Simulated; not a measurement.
Values are calculated unless marked as measured or tabulated.
The dubnium ion Db3+, 102 electrons, occupied as [Rn] 5f14 6d2.

Code: a radial shooting solver on a logarithmic mesh with Libxc functionals. Model: scalar-relativistic Kohn-Sham, PBEsol, spin-polarised, spherical densities, point nucleus; open shells are filled with parallel spins first (spin-orbit coupling, left out, can overturn this in heavy ions).

Energy parts (Ry):
total: -79017.7488
kinetic: 100415.1808
electron-nucleus: -206745.9895
Hartree: 28502.4379
exchange-correlation: -1189.3781

Orbitals (lengths in bohr, moments of r in powers of bohr; <r^-3> diverges for s and p1/2):
| orbital | occ. | eigenvalue (Ry) | <r^4> | <r> | <r^2> | <r^-3> |
|---|---|---|---|---|---|---|
| 1s up | 1 | -11932.75 | 9.187e-08 | 0.01100 | 0.0001741 | - |
| 1s down | 1 | -11932.75 | 9.187e-08 | 0.01100 | 0.0001741 | - |
| 2s up | 1 | -2356.698 | 0.00001170 | 0.04619 | 0.002558 | - |
| 2s down | 1 | -2356.695 | 0.00001170 | 0.04619 | 0.002558 | - |
| 2p up | 3 | -1839.151 | 0.00001276 | 0.04521 | 0.002516 | 85510 |
| 2p down | 3 | -1839.149 | 0.00001276 | 0.04521 | 0.002516 | 85510 |
| 3s up | 1 | -620.6855 | 0.0004138 | 0.1199 | 0.01652 | - |
| 3s down | 1 | -620.6848 | 0.0004138 | 0.1199 | 0.01652 | - |
| 3p up | 3 | -481.3533 | 0.0005660 | 0.1279 | 0.01901 | 21890 |
| 3p down | 3 | -481.3525 | 0.0005660 | 0.1279 | 0.01901 | 21890 |
| 3d up | 5 | -386.5618 | 0.0004480 | 0.1173 | 0.01607 | 2101 |
| 3d down | 5 | -386.5599 | 0.0004480 | 0.1173 | 0.01607 | 2101 |
| 4s up | 1 | -171.6360 | 0.007878 | 0.2567 | 0.07436 | - |
| 4s down | 1 | -171.6336 | 0.007878 | 0.2567 | 0.07436 | - |
| 4p up | 3 | -126.5046 | 0.01206 | 0.2836 | 0.09131 | 6161 |
| 4p down | 3 | -126.5024 | 0.01206 | 0.2836 | 0.09131 | 6161 |
| 4d up | 5 | -90.38611 | 0.01471 | 0.2928 | 0.09848 | 552.3 |
| 4d down | 5 | -90.38348 | 0.01470 | 0.2928 | 0.09848 | 552.3 |
| 4f up | 7 | -55.05507 | 0.01415 | 0.2806 | 0.09109 | 128.8 |
| 4f down | 7 | -55.05270 | 0.01414 | 0.2806 | 0.09109 | 128.8 |
| 5s up | 1 | -42.69410 | 0.1215 | 0.5141 | 0.2955 | - |
| 5s down | 1 | -42.68858 | 0.1215 | 0.5142 | 0.2956 | - |
| 5p up | 3 | -28.00235 | 0.2153 | 0.5894 | 0.3900 | 1664 |
| 5p down | 3 | -27.99785 | 0.2153 | 0.5894 | 0.3900 | 1664 |
| 5d up | 5 | -15.30783 | 0.3979 | 0.6748 | 0.5167 | 127.5 |
| 5d down | 5 | -15.30335 | 0.3970 | 0.6746 | 0.5164 | 127.5 |
| 5f up | 7 | -3.72701 | 1.756 | 0.8985 | 0.9626 | 18.01 |
| 5f down | 7 | -3.70793 | 1.685 | 0.8928 | 0.9481 | 18.16 |
| 6s up | 1 | -8.22135 | 2.671 | 1.107 | 1.368 | - |
| 6s down | 1 | -8.18598 | 2.623 | 1.103 | 1.358 | - |
| 6p up | 3 | -4.72370 | 7.154 | 1.401 | 2.203 | 269.2 |
| 6p down | 3 | -4.64767 | 6.944 | 1.391 | 2.171 | 275.4 |
| 6d up | 2 | -2.06205 | 36.43 | 2.052 | 4.793 | 10.79 |
| 6d down | 0 | -1.94153 | 36.67 | 2.048 | 4.786 | 11.07 |

The highest occupied level is 6d up at -28.056 eV. Summed over all electrons, <r^2> = 50.19 bohr^2, which gives a Langevin (diamagnetic) susceptibility term of -39.7 x 10^-6 cm^3/mol.

Time and hardware: the run behind this took 0.61 s on one thread (processor not recorded).
